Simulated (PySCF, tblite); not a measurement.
Isomers of C3H10OSSi2. Method: GFN2-xTB as coded in tblite; computed harmonic values from a numerical Hessian at the method's own geometry, unscaled. The method is semi-empirical: single wavenumbers can be off by several per cent or more. Modes of hydrogen on silicon can be 10 to 20 % off. One conformer each.

Electronic energies: PBE0/pcSseg-1 single points on the GFN2-xTB geometries (PySCF, gas phase).

| SMILES | electronic energy, lowest = 0 (kJ/mol) |
| --- | --- |
| COC[Si@H]1CS[SiH2]1 | 117.8 |
| [SiH3]S[C@@H]1CCO[SiH2]1 | 0.0 |
| [SiH3]S[SiH2]OC1CC1 | 5.2 |
| [SiH3]S[SiH2][C@@H]1CCO1 | 104.6 |

Problem. How do GFN2-xTB zero-point energies change the relative energies?

Solution. 
| SMILES | ZPE (kJ/mol) | of it from modes above 1550 cm⁻¹ | electronic (kJ/mol) | with ZPE, lowest = 0 (kJ/mol) | lowest mode (cm⁻¹) | rings |
| --- | --- | --- | --- | --- | --- | --- |
| [SiH3]S[C@@H]1CCO[SiH2]1 | 314.1 | 158.1 | 0.0 | 0.0 | 49 | 1 |
| [SiH3]S[SiH2]OC1CC1 | 310.7 | 161.9 | 5.2 | 1.8 | 22 | 1 |
| [SiH3]S[SiH2][C@@H]1CCO1 | 313.6 | 158.0 | 104.6 | 104.1 | 39 | 1 |
| COC[Si@H]1CS[SiH2]1 | 317.5 | 163.0 | 117.8 | 121.1 | 34 | 1 |

The zero-point energies span 6.8 kJ/mol, from `[SiH3]S[SiH2]OC1CC1` to `COC[Si@H]1CS[SiH2]1`. The order is unchanged.

Problem. And how do the electronic energies of GFN2-xTB itself compare?

Solution. `[SiH3]S[C@@H]1CCO[SiH2]1` 26.0; `[SiH3]S[SiH2]OC1CC1` 0.0; `[SiH3]S[SiH2][C@@H]1CCO1` 149.4; `COC[Si@H]1CS[SiH2]1` 288.4 kJ/mol, lowest = 0. Against the energies above, taken from the same isomer `[SiH3]S[C@@H]1CCO[SiH2]1`, the largest difference is 144.6 kJ/mol.

Problem. What do entropy and thermal enthalpy add at 298.15 K and 1 bar (rigid rotor, harmonic oscillator, one conformer each)?

Solution. 
```csv
SMILES,point group,symmetry number,S (J/(mol K)),H − H(0) (kJ/mol),ZPE + H − H(0) − TS (kJ/mol)
[SiH3]S[C@@H]1CCO[SiH2]1,C1,1,411.8,28.53,219.9
[SiH3]S[SiH2][C@@H]1CCO1,C1,1,420.3,29.12,217.4
COC[Si@H]1CS[SiH2]1,C1,1,437.2,31.15,218.3
```

Not tabulated: `[SiH3]S[SiH2]OC1CC1` (lowest mode only 22 cm⁻¹).

Wall time of the runs with 17 atoms in the input: PBE0/pcSseg-1 NMR shielding in PySCF (4 runs), 28 s to 1.7 min each. They ran on one thread of various Arm Neoverse and Intel Xeon processors. The hosts were shared, so the times are rough.
